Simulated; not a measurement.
Two members of one family (LnCl3), computed with an electronic-structure code in the gas phase; def2 core potentials for Dy, Er, no spin–orbit coupling. The two geometries come from different levels. HOMO and LUMO are taken over both spins. With an open 4f shell the SCF may have ended above the lowest state. The structures are stationary points that may keep the symmetry of their start.

First: DyCl3 (sextet, charge 0, PBE0-D4/def2-SVP geometry).

```
atom    x (Å)    y (Å)    z (Å)
 Dy1  -0.0375   0.0118  -0.1018
 Cl2   1.1545   2.1136  -0.3927
 Cl3   1.0979  -2.1040  -0.4850
 Cl4  -2.2150  -0.0213   0.9795
```

| level | HOMO (eV) | LUMO (eV) | gap (eV) |
| --- | --- | --- | --- |
| PBE-D4/def2-SVP | -7.05 | -6.25 | 0.81 |
| r2SCAN-D4/def2-TZVP | -7.84 | -5.85 | 1.99 |
| B3LYP-D4/def2-TZVP | -8.81 | -4.22 | 4.59 |
| PBE0-D4/def2-SVP | -8.89 | -3.34 | 5.55 |
| LC-ωPBE/def2-TZVP | -11.90 | -2.34 | 9.56 |

Metal–donor distances: 3 × Cl 2.43 Å.

Second: ErCl3 (quartet, charge 0, r2SCAN-D4/def2-SVP geometry).

```tsv
atom	x (Å)	y (Å)	z (Å)
Er1	-0.0062	0.0045	0.0049
Cl2	0.6654	2.2202	-0.6648
Cl3	-1.4992	-1.2733	-1.3887
Cl4	0.8400	-0.9514	2.0486
```

**Question.** What does the change do? Estimate second minus first.

**Answer.** 
```csv
level,Δ HOMO (eV),Δ LUMO (eV),Δ gap (eV)
PBE-D4/def2-SVP,-0.51,-0.28,0.24
r2SCAN-D4/def2-TZVP,-0.27,0.73,1.00
B3LYP-D4/def2-TZVP,-0.02,0.07,0.09
PBE0-D4/def2-SVP,-0.06,-0.02,0.04
LC-ωPBE/def2-TZVP,-0.03,-0.41,-0.38
```

Metal–donor distances: 3 × Cl 2.41 Å.

Time and hardware: 14 timed runs behind this (inputs of 4 atoms) took 8.5 s to 8.5 min of wall time each (median 60 s), on 4 threads of Arm Neoverse V1 or Intel Xeon 6975P-C. Of these: PBE-D4/def2-SVP single point (2 runs), 8.5 to 15 s each; r2SCAN-D4/def2-SVP relaxation, 8.5 min. Each time covers all that its run computed. The hosts were shared, so the times are rough. The program was a development build.
